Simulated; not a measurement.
Results of a calculation; reference values are marked as such.
Species: the hassium ion Hs26+. Configuration: [Xe] 4f14 5d(3/2: 4, 5/2: 5) 5f(5/2: 3, 7/2: 0) 6s2 (not the ground configuration).

Level of theory: Dirac Kohn-Sham, PBE, spin-unpolarised, spherical densities, finite nucleus; Fermi nuclear charge, rms radius 5.97 fm (estimated from 0.836 A^(1/3) + 0.57 fm) (a radial shooting solver on a logarithmic mesh with Libxc functionals).

Energy parts (eV):
total: -1159087.80
kinetic: 1594234.88
electron-nucleus: -3096403.63
Hartree: 360036.60
exchange-correlation: -16955.66

Orbitals (lengths in bohr, moments of r in powers of bohr):
| orbital | occ. | eigenvalue (eV) | <1/r> | <r^2> | <r^4> | small-component weight |
|---|---|---|---|---|---|---|
| 1s1/2 | 2 | -174167.6 | 169.8 | 0.0001601 | 7.873e-08 | 1.88e-01 |
| 2s1/2 | 2 | -35318.19 | 44.90 | 0.002289 | 9.693e-06 | 4.59e-02 |
| 2p1/2 | 2 | -34368.98 | 45.29 | 0.001498 | 5.157e-06 | 4.64e-02 |
| 2p3/2 | 4 | -25537.62 | 27.52 | 0.002647 | 0.00001386 | 3.59e-02 |
| 3s1/2 | 2 | -9868.937 | 15.89 | 0.01502 | 0.0003465 | 1.61e-02 |
| 3p1/2 | 2 | -9410.573 | 15.89 | 0.01318 | 0.0002820 | 1.61e-02 |
| 3p3/2 | 4 | -7291.744 | 11.16 | 0.01914 | 0.0005745 | 1.30e-02 |
| 3d3/2 | 4 | -6573.297 | 11.06 | 0.01407 | 0.0003484 | 1.29e-02 |
| 3d5/2 | 6 | -6194.702 | 10.31 | 0.01559 | 0.0004193 | 1.23e-02 |
| 4s1/2 | 2 | -3239.616 | 6.806 | 0.06747 | 0.006506 | 6.22e-03 |
| 4p1/2 | 2 | -3018.607 | 6.722 | 0.06570 | 0.006312 | 6.14e-03 |
| 4p3/2 | 4 | -2419.763 | 5.110 | 0.08977 | 0.01163 | 4.96e-03 |
| 4d3/2 | 4 | -2074.617 | 4.945 | 0.08560 | 0.01111 | 4.74e-03 |
| 4d5/2 | 6 | -1973.731 | 4.675 | 0.09251 | 0.01291 | 4.48e-03 |
| 4f5/2 | 6 | -1521.572 | 4.462 | 0.07976 | 0.01070 | 4.14e-03 |
| 4f7/2 | 8 | -1492.098 | 4.362 | 0.08278 | 0.01146 | 4.04e-03 |
| 5s1/2 | 2 | -1284.035 | 3.202 | 0.2552 | 0.08938 | 2.40e-03 |
| 5p1/2 | 2 | -1185.802 | 3.109 | 0.2642 | 0.09686 | 2.31e-03 |
| 5p3/2 | 4 | -1007.076 | 2.513 | 0.3467 | 0.1653 | 1.89e-03 |
| 5d3/2 | 4 | -859.5189 | 2.351 | 0.3781 | 0.2011 | 1.70e-03 |
| 5d5/2 | 5 | -831.0937 | 2.252 | 0.4028 | 0.2277 | 1.62e-03 |
| 6s1/2 | 2 | -654.2850 | 1.704 | 0.8090 | 0.8697 | 1.04e-03 |
| 5f5/2 | 3 | -651.3595 | 2.011 | 0.4664 | 0.3182 | 1.34e-03 |
| 5f7/2 | 0 | -644.1706 | 1.978 | 0.4785 | 0.3342 | 1.31e-03 |

The highest occupied level is 5f5/2 at -651.36 eV. Summed over all electrons, <r^2> = 11.93 bohr^2, which gives a Langevin (diamagnetic) susceptibility term of -9.45 x 10^-6 cm^3/mol. The density falls to 0.001 e/bohr^3 at r = 1.69 bohr.

The calculation behind this took 0.19 s of wall time on one thread (processor not recorded).
